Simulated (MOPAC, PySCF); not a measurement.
para-Si2B10H12, neutral singlet in the gas phase. The geometry has D5d symmetry (within 0.05 Å) and had no frequency check at the DFT level, so a distortion to lower symmetry isn't ruled out.

Cartesian coordinates (Å):
```xyz
24

Si    -0.9440     1.5185     0.8547
B      0.5926     1.5839    -0.4668
B     -0.5926    -1.5839     0.4668
B      1.0471    -0.9077     1.0760
B     -1.0471     0.9077    -1.0760
B      0.9326     0.8444     1.2228
B     -0.4968    -0.2890     1.6577
Si     0.9441    -1.5185    -0.8547
B     -0.9326    -0.8444    -1.2228
B      0.4968     0.2890    -1.6576
B      1.7204     0.2500    -0.2369
B     -1.7203    -0.2500     0.2369
H     -1.6450     2.6462     1.4894
H      0.9810     2.6799    -0.7711
H     -0.9810    -2.6799     0.7711
H      1.7707    -1.5449     1.7936
H     -1.7706     1.5449    -1.7936
H      1.5517     1.4388     2.0643
H     -0.8472    -0.4633     2.7941
H      1.6450    -2.6462    -1.4894
H     -1.5516    -1.4388    -2.0643
H      0.8472     0.4633    -2.7941
H      2.9006     0.3978    -0.4097
H     -2.9005    -0.3978     0.4097
```
Charge 0, multiplicity 1.

All levels are single points at this geometry (PBE0-D3(BJ)/def2-SVP); Pople sets use spherical d functions. Orbital energies aren't observables, and empty levels follow the basis.

```tsv
level	HOMO (eV)	LUMO (eV)	gap (eV)	dipole (D)	vertical IE, Delta-SCF (eV)
PBE-D3(BJ)/def2-SVPD in PySCF	-7.43	-1.58	5.85	0.00	–
ωB97X-D3(BJ)/def2-SVPD in PySCF	-11.05	1.11	12.16	0.00	10.85
PBE/6-31G* in PySCF	-7.28	-1.37	5.92	0.00	–
HF/6-31G* in PySCF	-10.81	2.62	13.43	0.00	9.81
AM1 in MOPAC	-10.23	-1.23	9.00	0.00	–
PM3 in MOPAC	-10.61	-1.18	9.43	0.00	–
```
